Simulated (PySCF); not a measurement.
Gas-phase reaction: 4 C2F6 + C4H8 (1-butene) → 4 C2F5 + 2 CH3CHF2

Computed with PySCF and rigid-rotor harmonic-oscillator thermochemistry at 1 bar. S°(298 K) at PBE0/def2-TZVP differs from the NASA 1993 table for C4H8 (1-butene) (-15 J/mol/K); whether the harmonic model or the table's entry is off was not settled. † marks an energy on the PBE0/def2-TZVP geometry and frequencies; other levels use their own. MP2 freezes the core. 6-31G* has spherical d functions here. Open shells (unrestricted): C2F5 (multiplicity 2); the rest are closed-shell singlets. B3LYP is the form with VWN-RPA correlation. C2F5: computed as isolated molecules; such fragments, hydroxides, amides, oligomers or adducts are transient or little studied in the gas. MP2 isn't extrapolated to the basis-set limit; its ΔH°(298 K) is 830.7 kJ in def2-SVP and 806.2 kJ in def2-TZVPP. The harmonic model lacks anharmonicity and excited electronic states, which grow with temperature; levels with a mode under 35 cm⁻¹ are left out. Internal rotation in C2F6, C4H8 (1-butene), C2F5, CH3CHF2 is treated as a harmonic vibration of one conformer, which makes the entropy rough.

ΔH° and ΔS° at 298 K: B3LYP/6-31G* 739 kJ, 301 J/K; BLYP/def2-TZVP† 642 kJ, 305 J/K; M06-2X/def2-TZVP† 762 kJ, 305 J/K; MP2/def2-TZVPP† 806 kJ, 305 J/K; PBE/def2-SVP 743 kJ, 301 J/K; PBE0/def2-QZVP† 697 kJ, 305 J/K.

**Question.** With the heat capacities included, give log10 K (1 bar) at 500, 800, 1000, 1800, 2000 K from B3LYP/6-31G*, BLYP/def2-TZVP†, M06-2X/def2-TZVP†, MP2/def2-TZVPP†, PBE/def2-SVP, PBE0/def2-QZVP†.

**Answer.** 
```json
[
 {"T (K)": "500", "B3LYP/6-31G*": "-61.4", "BLYP/def2-TZVP†": "-51.2", "M06-2X/def2-TZVP†": "-63.7", "MP2/def2-TZVPP†": "-68.3", "PBE/def2-SVP": "-62.0", "PBE0/def2-QZVP†": "-56.9"},
 {"T (K)": "800", "B3LYP/6-31G*": "-32.6", "BLYP/def2-TZVP†": "-26.1", "M06-2X/def2-TZVP†": "-33.9", "MP2/def2-TZVPP†": "-36.8", "PBE/def2-SVP": "-32.9", "PBE0/def2-QZVP†": "-29.7"},
 {"T (K)": "1000", "B3LYP/6-31G*": "-23.0", "BLYP/def2-TZVP†": "-17.8", "M06-2X/def2-TZVP†": "-24.0", "MP2/def2-TZVPP†": "-26.3", "PBE/def2-SVP": "-23.3", "PBE0/def2-QZVP†": "-20.6"},
 {"T (K)": "1800", "B3LYP/6-31G*": "-6.1", "BLYP/def2-TZVP†": "-3.1", "M06-2X/def2-TZVP†": "-6.6", "MP2/def2-TZVPP†": "-7.9", "PBE/def2-SVP": "-6.3", "PBE0/def2-QZVP†": "-4.7"},
 {"T (K)": "2000", "B3LYP/6-31G*": "-4.1", "BLYP/def2-TZVP†": "-1.3", "M06-2X/def2-TZVP†": "-4.4", "MP2/def2-TZVPP†": "-5.6", "PBE/def2-SVP": "-4.2", "PBE0/def2-QZVP†": "-2.8"}
]
```
